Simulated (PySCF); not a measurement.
Cm⁶⁹⁺: fine-structure interval

Cm⁶⁹⁺ [Ar] 3d9 [3d3/2^4 3d5/2^5, M_J = 5/2] → Cm⁶⁹⁺ [Ar] 3d9 [3d3/2^3 3d5/2^6, M_J = 3/2], as a difference of total energies. Calculation: PySCF 2.14, in an uncontracted even-tempered set (15 s from 25 bohr⁻², ratio 2.8; 13 p from 32 bohr⁻², ratio 2.8; 8 d from 32 bohr⁻², ratio 2.8; 3 f from 110 bohr⁻², ratio 3); the two-component X2C-1e Hamiltonian. Correlated levels: [Ne] frozen; the 72 highest virtual spinors dropped. "Screened" scales the spin-orbit matrix elements by Boettger's factors to mimic the two-electron term; Breit and QED terms are absent.

```csv
method,fine-structure interval (cm⁻¹)
GHF (screened spin-orbit),1906700
GMP2 (screened spin-orbit),1905900
GHF (bare spin-orbit),2132700
```
